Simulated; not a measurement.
Consider the formal exchange of groups at the Se–C bond: `CC([SeH])=C=N` + `OC(S)S` → `OC(S)(S)[SeH]` + `CC=C=N`.

Gas-phase electronic energies from the program, PBE0-D4/def2-TZVP geometries. CBS: MP2 limit from def2 TZ/QZ plus the TZ coupled-cluster correction, frozen cores. Functionals use def2-TZVPP. B3LYP here is the variant with VWN-RPA as its local correlation; programs differ in this. For Se outer-core shells are correlated without core-valence functions, which leaves a few kJ/mol of doubt a bond. Scalar relativity is left out up to krypton. Each species was taken in one conformer, which may not be the lowest.

```tsv
level	ΔE (kJ/mol)	difference from CCSD(T)/CBS
PBE-D4	18.9	3.4
r2SCAN-D4	19.7	4.2
PBE0-D4	21.5	6.0
B3LYP-D4	19.9	4.4
ωB97X-V	20.7	5.2
ωB97M-V	18.3	2.8
B2PLYP	22.6	7.1
PBE	21.8	6.3
r2SCAN	20.2	4.7
PBE0	23.9	8.4
B3LYP	24.9	9.4
HF/def2-TZVPP	32.3	16.8
MP2/def2-TZVPP	19.7	4.2
SCS-MP2/def2-TZVPP	21.6	6.1
CCSD/def2-TZVPP	23.3	7.8
CCSD(T)/def2-TZVPP	21.3	5.8
HF/def2-QZVPP	32.7	17.2
MP2/def2-QZVPP	16.5	1.0
SCS-MP2/def2-QZVPP	19.0	3.5
HF/CBS(def2)	32.8	17.3
MP2/CBS(def2)	13.9	-1.6
CCSD/CBS(def2)	17.5	2.0
CCSD(T)/CBS	15.5	0
```

Largest T1 diagnostic among the species: 0.013.

The D4 term adds −5.0 kJ/mol with B3LYP and −2.4 kJ/mol with PBE0; it sums over pairs of atoms, weighted by their polarisabilities, and B3LYP, whose exchange is more repulsive, gets the larger term. In def2-TZVPP, CCSD(T) changes the Hartree–Fock value by −10.9 kJ/mol (the triples alone add −2.0 kJ/mol) and MP2 changes it by −12.5 kJ/mol.

CCSD(T)/CBS has its own doubt, a few kJ/mol and more with outer-core shells, so smaller differences from it don't rank the levels.

Wall times of runs on species here (8 to 10 atoms): PBE-D4/def2-TZVPP single point (4 runs), 1.4 to 14 s each; r2SCAN-D4/def2-TZVPP single point (4 runs), 2.8 to 21 s each; MP2/def2-QZVPP single point (4 runs), 16 to 85 s each; PBE0-D4/def2-TZVP vibrational analysis (3 runs), 97 s to 8.5 min each. They ran on 2 to 4 threads of various Arm Neoverse and Intel Xeon processors (where recorded). Some hosts were shared, and the program was a development build.
